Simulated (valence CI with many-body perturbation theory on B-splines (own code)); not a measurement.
## E1 line list for Cf LXVII

Level of theory: configuration interaction combined with many-body perturbation theory (CI+MBPT): four valence electrons over a frozen Dirac-Fock core [Ar] 3d10, radial functions for each j: 11 s, 11 p, 10 d, 8 f, 5 g, 2 h, with the one-electron correlation potential Σ1, the two-electron term Σ2, the three-electron term Σ3, Breit, model QED; selected CI, second order for the rest, scaled by the run's own slope (own B-spline code, finite nucleus).

The last digits are not significant, and no measured levels were compared; by estimate large intervals hold to a few tenths of a per cent, small ones and those within an open d or f shell to about a per cent. Among the levels kept, up to 570 cm⁻¹ of a level comes from second order outside the variational space, and about a tenth of that is noise between levels of different J, which matters for small intervals.

Lines 51 to 100 of 546 in falling wavelength, among levels below 14176 × 10³ cm⁻¹, chosen from the strongest by gf and those to the six lowest levels. Wavelengths and rates use the calculated energies. Electric multipoles are in the length gauge with retardation, E1 and E2 with the static RPA response of the core. Weak lines are less certain than strong ones. Lines between different terms over intervals too small for the method are left out, as are lines whose strength nearly cancels. Where a level lies close to another of its J and parity, the split of strength between their lines is uncertain. The highest levels of a list are the least certain.

Levels are named by their leading jj configuration (3d3/2^4 stands for four electrons in 3d with j = 3/2), which in mixed levels can hold well under half, so a name can repeat and another be missing. Letters in brackets count levels of one name in rising energy.

```tsv
λ vac (Å)	Upper	Lower	A (s⁻¹)	S (a.u.) with core polarisation	S without
69.84	(4s 4p1/2 4p3/2 4f7/2) J=5 [c]	(4s^2 4p3/2 4f7/2) J=5	4.62e+10	8.55e-02	8.98e-02
69.58	(4s 4p1/2 4p3/2 4d5/2) J=2 [d]	(4s^2 4p3/2 4d5/2) J=3	5.96e+10	4.96e-02	5.21e-02
69.23	(4p1/2^2 4p3/2 4d5/2) J=3	(4s 4p1/2 4p3/2 4d5/2) J=4 [c]	5.32e+10	6.09e-02	6.41e-02
69.22	(4s 4p1/2 4p3/2 4f7/2) J=4 [d]	(4s^2 4p3/2 4f7/2) J=5	5.80e+10	8.55e-02	8.99e-02
69.19	(4p1/2^2 4p3/2 4d5/2) J=2	(4s 4p1/2 4p3/2 4d5/2) J=3 [b]	5.45e+10	4.45e-02	4.69e-02
68.94	(4s 4p1/2 4p3/2 4f5/2) J=3 [d]	(4s^2 4p3/2 4f5/2) J=4	4.60e+10	5.21e-02	5.47e-02
68.52	(4s 4p1/2^2 4p3/2) J=1	(4s^2 4p1/2 4p3/2) J=2	9.52e+10	4.53e-02	4.76e-02
67.81	(4p1/2 4p3/2^3) J=1	(4s 4p3/2^3) J=2	9.29e+10	4.29e-02	4.51e-02
67.72	(4s 4p1/2 4p3/2^2) J=2 [b]	(4s^2 4p3/2^2) J=2	5.57e+10	4.27e-02	4.49e-02
67.47	(4p1/2 4p3/2^3) J=2	(4s 4p3/2^3) J=2	5.34e+10	4.05e-02	4.26e-02
67.40	(4s 4p1/2 4p3/2 4d5/2) J=3 [c]	(4s^2 4p3/2 4d5/2) J=4	5.96e+10	6.31e-02	6.63e-02
66.81	(4p1/2^2 4p3/2 4d5/2) J=2	(4s 4p1/2 4p3/2 4d5/2) J=3 [a]	4.68e+10	3.44e-02	3.62e-02
66.55	(4p1/2^2 4p3/2^2) J=2	(4s 4p1/2 4p3/2^2) J=3	1.14e+11	8.31e-02	8.74e-02
66.45	(4s 4p1/2 4p3/2 4d5/2) J=4 [c]	(4s^2 4p3/2 4d5/2) J=4	2.67e+10	3.48e-02	3.65e-02
66.30	(4p1/2^2 4p3/2 4d5/2) J=4	(4s 4p1/2 4p3/2 4d5/2) J=5	1.14e+11	1.47e-01	1.55e-01
66.26	(4s 4p1/2^2 4p3/2) J=1	(4s^2 4p1/2 4p3/2) J=1	2.80e+10	1.20e-02	1.26e-02
66.17	(4s 4p1/2 4p3/2 4d3/2) J=2 [d]	(4s^2 4p3/2 4d3/2) J=3	6.83e+10	4.88e-02	5.13e-02
65.82	(4p1/2^2 4p3/2 4d5/2) J=3	(4s 4p1/2 4p3/2 4d5/2) J=4 [b]	5.25e+10	5.17e-02	5.44e-02
65.48	(4p1/2^2 4p3/2 4d3/2) J=3	(4s 4p1/2 4p3/2 4d3/2) J=4	1.30e+11	1.26e-01	1.33e-01
65.22	(4p1/2^2 4d3/2^2) J=2	(4s 4p1/2 4d3/2^2) J=2 [a]	4.37e+10	2.99e-02	3.14e-02
64.75	(4p1/2^2 4p3/2 4d3/2) J=2	(4s 4p1/2 4p3/2 4d3/2) J=3 [a]	8.86e+10	5.94e-02	6.24e-02
61.21	(4p1/2^2 4p3/2 4d5/2) J=4	(4s 4p1/2 4p3/2 4d5/2) J=4 [a]	4.50e+10	4.58e-02	4.81e-02
56.08	(4s 4p1/2^2 4d3/2) J=1	(4s 4p1/2^2 4p3/2) J=1	5.31e+10	1.39e-02	1.45e-02
54.57	(4s 4p1/2^2 4d3/2) J=2	(4s 4p1/2^2 4p3/2) J=1	9.20e+09	3.69e-03	3.87e-03
52.93	(4s^2 4p1/2 4d3/2) J=2	(4s^2 4p1/2 4p3/2) J=2	4.59e+10	1.68e-02	1.75e-02
52.65	(4s 4p1/2 4d3/2 4d5/2) J=4 [b]	(4s 4p1/2 4p3/2 4d5/2) J=4 [b]	4.68e+10	3.03e-02	3.17e-02
51.58	(4s^2 4p1/2 4d3/2) J=2	(4s^2 4p1/2 4p3/2) J=1	3.13e+09	1.06e-03	1.10e-03
51.18	(4s 4p1/2^2 4d3/2) J=1	(4s 4p1/2^2 4p3/2) J=2	1.57e+10	3.12e-03	3.26e-03
49.92	(4s 4p1/2^2 4d3/2) J=2	(4s 4p1/2^2 4p3/2) J=2	5.92e+10	1.82e-02	1.90e-02
49.60	(4s 4p1/2 4d3/2 4d5/2) J=5	(4s 4p1/2 4p3/2 4d5/2) J=5	6.58e+10	4.36e-02	4.54e-02
47.84	(4s^2 4p3/2^2) J=2	(4s 4p1/2^2 4p3/2) J=1	4.67e+08	1.26e-04	1.32e-04
46.55	(4s 4p1/2^2 4d5/2) J=3	(4s^2 4p1/2 4d3/2) J=2	1.86e+08	6.49e-05	6.74e-05
46.01	(4s^2 4p1/2 4d3/2) J=1	(4s^2 4p1/2 4p3/2) J=1	3.46e+10	4.99e-03	5.19e-03
45.45	(4s^2 4p3/2^2) J=0	(4s 4p1/2^2 4p3/2) J=1	1.11e+09	5.15e-05	5.39e-05
44.94	(4s 4p1/2 4p3/2 4f7/2) J=3 [c]	(4s 4p1/2 4p3/2 4d5/2) J=2 [d]	1.13e+11	3.54e-02	3.67e-02
44.87	(4s^2 4p3/2 4f7/2) J=3	(4s^2 4p3/2 4d5/2) J=3	7.74e+10	2.42e-02	2.51e-02
44.66	(4s 4p1/2 4p3/2 4f7/2) J=4 [c]	(4s 4p1/2 4p3/2 4d5/2) J=3 [d]	1.10e+11	4.33e-02	4.49e-02
44.57	(4s^2 4p3/2 4f7/2) J=4	(4s^2 4p3/2 4d5/2) J=3	1.18e+11	4.65e-02	4.83e-02
44.52	(4s 4p1/2^2 4d5/2) J=2	(4s^2 4p1/2 4d3/2) J=2	1.87e+09	4.08e-04	4.28e-04
44.22	(4s^2 4p3/2^2) J=2	(4s 4p1/2^2 4p3/2) J=2	9.56e+08	2.04e-04	2.13e-04
43.87	(4s^2 4p3/2 4f7/2) J=2	(4s^2 4p3/2 4d5/2) J=1	2.68e+11	5.59e-02	5.81e-02
43.62	(4s 4p1/2 4p3/2 4f7/2) J=2 [b]	(4s 4p1/2 4p3/2 4d5/2) J=1 [b]	1.80e+11	3.69e-02	3.83e-02
43.55	(4s 4p1/2 4p3/2 4f5/2) J=4 [c]	(4s 4p1/2 4p3/2 4d5/2) J=3 [a]	7.41e+10	2.72e-02	2.83e-02
43.47	(4s 4p1/2 4p3/2 4f7/2) J=5 [b]	(4s 4p1/2 4p3/2 4d5/2) J=4 [b]	1.32e+11	5.89e-02	6.12e-02
43.44	(4s 4p1/2 4p3/2 4f7/2) J=2 [c]	(4s 4p1/2 4p3/2 4d5/2) J=1 [c]	1.78e+11	3.61e-02	3.75e-02
43.43	(4s 4p1/2^2 4f7/2) J=3	(4s 4p1/2^2 4d5/2) J=2	4.27e+11	1.21e-01	1.26e-01
43.43	(4s 4p1/2 4p3/2 4f7/2) J=4 [b]	(4s 4p1/2 4p3/2 4d5/2) J=4 [b]	8.32e+10	3.03e-02	3.15e-02
43.24	(4s 4p1/2 4p3/2 4f7/2) J=2 [a]	(4s 4p1/2 4p3/2 4d5/2) J=1 [a]	2.56e+11	5.10e-02	5.30e-02
43.17	(4s 4p1/2 4p3/2 4f7/2) J=3 [d]	(4s 4p1/2 4p3/2 4d5/2) J=2 [c]	1.88e+11	5.23e-02	5.43e-02
43.04	(4s 4p1/2 4p3/2 4f7/2) J=3 [b]	(4s 4p1/2 4p3/2 4d5/2) J=2 [b]	1.86e+11	5.12e-02	5.32e-02
```

Timing: the calculation behind this took 4.4 min on one thread of Arm Neoverse N1. The host was shared with other jobs, which can slow a run.
